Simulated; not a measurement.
The rubidium ion Rb2+, 35 electrons, occupied as [Ar] 3d10 4s2 4p5.

Method: scalar-relativistic Kohn-Sham, BLYP, spin-polarised, spherical densities, point nucleus; open shells are filled with parallel spins first (spin-orbit coupling, left out, can overturn this in heavy ions); computed with a radial shooting solver on a logarithmic mesh with Libxc functionals.

Energy parts (hartree):
part                       energy
total                 -2980.50889
kinetic                3052.72793
electron-nucleus      -7157.61813
Hartree                1224.96536
exchange-correlation   -100.58406

Orbitals (lengths in bohr, moments of r in powers of bohr):
orbital  occ.  eigenvalue (hartree)   <1/r>
1s up       1             -553.3511   37.88
1s down     1             -553.3474   37.88
2s up       1             -74.55340   8.432
2s down     1             -74.55130   8.432
2p up       3             -66.18634   8.241
2p down     3             -66.18290   8.241
3s up       1             -11.67339   2.808
3s down     1             -11.66895   2.808
3p up       3              -8.99070   2.655
3p down     3              -8.98575   2.655
3d up       5              -4.55128   2.391
3d down     5              -4.54554   2.392
4s up       1              -1.86188  0.9430
4s down     1              -1.82677  0.9436
4p up       3              -1.24930  0.8084
4p down     2              -1.21527  0.8056

The highest occupied level is 4p down at -33.069 eV. The density falls to 0.001 e/bohr^3 at r = 3.42 bohr. Spin moment in Bohr magnetons: 1.

Time and hardware: the run behind this took 0.17 s of wall time on one thread (processor not recorded).
